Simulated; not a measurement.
Input (B2PLYP/def2-TZVPD):

Input:
```yaml
crystal:
  periodic: [false, false, false]
  atoms:
    - {symbol: Rb, position_ang: [-0.00000000, -0.00000000, -0.46082120]}
    - {symbol: F, position_ang: [0.00000000, 0.00000000, 1.89448715]}
basis:
  gaussian:
    orbitals: def2-TZVPD
hamiltonian:
  xc: {name: B2PLYP}
total_charge: -1
magnetization: {spin_polarized: true, initial_magnetization: 1}
correlation: {electrons: outside_noble_gas}
```

Output:

```
Functional definition: B2PLYP
integrals: 0.03 GiB planned
601 factors; integrals over basis functions are off by at most 1.1e-3 eV
mean field: 0.23 GiB planned
mean field evaluation 1: about -3278.5260 eV, gradient 1.0e2 eV
mean field evaluation 2: about -3278.5869 eV, gradient 1.0e2 eV
mean field evaluation 4: about -3344.1395 eV, gradient 7.7e1 eV
mean field evaluation 8: about -3368.5997 eV, gradient 9.6e-1 eV
mean field evaluation 16: about -3368.6557 eV, gradient 9.7e-3 eV
mean field evaluation 32: about -3368.6553 eV, gradient 1.6e-1 eV
mean field evaluation 64: about -3317.3065 eV, gradient 9.6e1 eV
mean field evaluation 96: about -3350.8064 eV, gradient 3.8e1 eV
mean field -3368.65568960 eV, -123.7958132360 hartree, gradient 5.5e-6 eV, S^2 0.750035; 7 other end points of the search recorded, 0 dependent functions left out
5 core orbitals not correlated, not the lowest: weight in the atoms' cores, before any rotation towards them, 0.969 or more for the frozen orbitals, at most 0.021 for the correlated occupied ones
reference -3368.65581232 eV, -123.7958177459 hartree; 5, 4 occupied and 63, 64 virtual orbitals, 601 factors
second order -9.13976880 eV of doubles, -0.00000000 eV of singles
Total energy: -3371.12354990 eV, -123.8865054291 hartree
```

This state (charge -1, doublet) is run at the relaxed geometry of the species with charge 0 and multiplicity 1.
